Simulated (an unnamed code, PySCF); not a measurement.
This unnamed-code input computes a CCSD(T)/cc-pVDZ energy:

Unnamed-code input:
```yaml
crystal:
  periodic: [false, false, false]
  atoms:
    - {symbol: N, position_ang: [-0.00000000, -0.00000000, -2.37005482]}
    - {symbol: N, position_ang: [-0.00000000, -0.00000000, -1.28238829]}
    - {symbol: H, position_ang: [0.00000000, 0.00000000, 0.00000000]}
    - {symbol: N, position_ang: [0.00000000, 0.00000000, 1.28238829]}
    - {symbol: N, position_ang: [0.00000000, 0.00000000, 2.37005482]}
basis:
  gaussian:
    orbitals: cc-pVDZ
total_charge: 1
magnetization: {spin_polarized: false}
correlation: {method: ccsd_t, electrons: outside_noble_gas}
```

**Question.** Write an input for the same energy in PySCF and say what it gives.

**Answer.** 
```python
from pyscf import gto, scf, mp, cc as ccmod

mol = gto.M(
    atom='''
    N    -0.00000000   -0.00000000   -2.37005482
    N    -0.00000000   -0.00000000   -1.28238829
    H     0.00000000    0.00000000    0.00000000
    N     0.00000000    0.00000000    1.28238829
    N     0.00000000    0.00000000    2.37005482
    ''',
    basis='cc-pvdz',
    charge=1,
    spin=0,
    verbose=4,
)

mf = scf.RHF(mol)
mf.conv_tol = 1e-10
mf.max_cycle = 100
mf.kernel()
mp2 = mp.MP2(mf, frozen=4).run()
cc = ccmod.CCSD(mf, frozen=4)
cc.max_cycle = 100
cc.kernel()
et = cc.ccsd_t()
print(f'E(CCSD(T)) = {cc.e_tot + et:.9f}')
```
It gives -218.78301 Eh, and the unnamed code -218.78300 Eh, a difference of 0.01 mEh.

It need not be the lowest isomer of its formula.
